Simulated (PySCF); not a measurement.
Several orderings of computed values.

All species are isolated and taken at one optimised geometry (atoms past krypton carry core potentials, spin–orbit coupling is left out); the electronic structure was computed with PySCF and density fitting.

The conformers computed, where there is a choice (atom-mapped SMILES and torsion angles):
- `[CH3:1][c:2]1[cH:3][c:4]([F:5])[cH:6][cH:7][c:8]1[NH2:9]`: H–N9–C8–C7 153°, H–N9–C8–C7 19°
- `[CH2:1]=[CH:2][CH2:3][As:4]([CH3:5])[CH3:6]`: C1–C2–C3–As4 -102°, C2–C3–As4–C5 -164°
- `[CH2:1]=[CH:2][CH2:3][C@H:4]([CH3:5])[AsH2:6]`: C1–C2–C3–C4 115°, C2–C3–C4–C5 -174°, H–As6–C4–C3 74°, H–As6–C4–C3 167°
- `[CH3:1][C:2]([F:3])([F:4])[O:5][CH:6]1[CH2:7][CH2:8]1`: C1–C2–O5–C6 -176°, C2–O5–C6–C7 -155°
- `[CH:1]#[C:2][Si@@H:3]([O:4][SiH3:5])[SiH2:6][CH3:7]`: C2–Si3–O4–Si5 17°, C2–Si3–Si6–C7 52°
- `[NH2:1][CH2:2][c:3]1[cH:4][cH:5][cH:6][cH:7][c:8]1[F:9]`: N1–C2–C3–C4 -1°, H–N1–C2–C3 -59°, H–N1–C2–C3 60°
- `[NH2:1][CH2:2][c:3]1[cH:4][cH:5][cH:6][c:7]([F:8])[cH:9]1`: N1–C2–C3–C4 -89°, H–N1–C2–C3 -58°, H–N1–C2–C3 58°

The conformers of `[NH2][GeH]1[S]CC[S]1` aren't listed.

**Question.** Rank by static isotropic polarisability, lowest first (CAM-B3LYP/def2-SVPD at PBE0-D3(BJ)/def2-SVP geometries).
A. `Cc1cc(F)ccc1N`
B. `C=CC[As](C)C`
C. `C1CC[AsH]CC1`
D. `[CH2]=[Nb]([S]C)([S]C)[S]C`
E. `[Si](Br)(Br)(Br)Br`

**Answer.** C (88.2 au), A (91.0 au), B (97.2 au), E (108.0 au), D (165.8 au).

**Question.** Rank by smallest rotational constant, highest first (PBE0-D3(BJ)/def2-SVP).
A. `C=CC[C@H](C)[AsH2]`
B. `Cc1cc(F)ccc1N`
C. `C#C[Si@@H](O[SiH3])[SiH2]C`
D. `C=CC[As](C)C`
E. `C1CC[AsH]CC1`
F. `CC(F)(F)OC1CC1`

**Answer.** E (1.424 GHz), F (1.328 GHz), D (1.250 GHz), A (0.991 GHz), B (0.910 GHz), C (0.661 GHz).

**Question.** Rank by dipole moment, lowest first (CAM-B3LYP/def2-SVPD at PBE0-D3(BJ)/def2-SVP geometries).
A. `c1(ccccc1CN)F`
B. `Fc1ccc(c(c1)C)N`
C. `CC(F)(F)OC1CC1`
D. `Br[Si](Br)(Br)Br`
E. `C1CC[AsH]CC1`

**Answer.** D (0.00 D), C (1.06 D), E (1.28 D), A (2.16 D), B (3.15 D).

**Question.** Rank by HOMO–LUMO gap, lowest first (CAM-B3LYP/def2-SVPD at PBE0-D3(BJ)/def2-SVP geometries).
A. `C=CC[As](C)C`
B. `C1CC[AsH]CC1`
C. `C=CC[C@H](C)[AsH2]`
D. `[CH2]=[Nb]([S]C)([S]C)[S]C`
E. `C(C)(F)(F)OC1CC1`
F. `Cc1cc(F)ccc1N`

**Answer.** D (6.98 eV), F (7.85 eV), A (8.79 eV), B (9.02 eV), C (9.38 eV), E (10.97 eV).

**Question.** By how much do the two ends of that ranking differ?

**Answer.** By 3.99 eV, between `CC(F)(F)OC1CC1` and `[CH2]=[Nb]([S]C)([S]C)[S]C`.

**Question.** Rank by vertical ionisation energy, highest first (ΔSCF CAM-B3LYP/def2-SVPD at PBE0-D3(BJ)/def2-SVP geometries).
A. `C=CC[C@H](C)[AsH2]`
B. `NCc1cccc(F)c1`
C. `[NH2][GeH]1[S]CC[S]1`
D. `Br[Si](Br)(Br)Br`
E. `C=CC[As](C)C`
F. `C1[AsH]CCCC1`

**Answer.** D (10.85 eV), A (9.20 eV), B (9.02 eV), C (8.92 eV), F (8.73 eV), E (8.50 eV).

**Question.** By how much do the two ends of that ranking differ?

**Answer.** By 2.35 eV, between `Br[Si](Br)(Br)Br` and `C=CC[As](C)C`.

**Question.** Rank by electronic spatial extent ⟨r²⟩ about the centre of nuclear charge, lowest first (CAM-B3LYP/def2-SVPD at PBE0-D3(BJ)/def2-SVP geometries).
A. `NCC1=CC=CC=C1F`
B. `Br[Si](Br)(Br)Br`
C. `c1c(N)c(cc(F)c1)C`
D. `C(=C)C[C@H](C)[AsH2]`

**Answer.** D (1182 bohr²), A (1208 bohr²), C (1222 bohr²), B (2615 bohr²).

**Question.** Give the two extremes of that set in Å².

**Answer.** `C=CC[C@H](C)[AsH2]`: 331 Å²; `Br[Si](Br)(Br)Br`: 732 Å².

Wall times: PBE0-D3(BJ)/def2-SVP geometry optimisation (6 runs, 16 to 17 atoms), 62 s to 3.9 min each; TDDFT CAM-B3LYP/def2-SVPD (10 runs, 5 to 19 atoms), 1.8 to 7.7 min each. They ran on one thread of Arm Neoverse V1 or Intel Xeon at 2.5 GHz (where recorded). The times give a sense of scale, and aren't a controlled comparison. Some hosts were shared, so the times are rough.
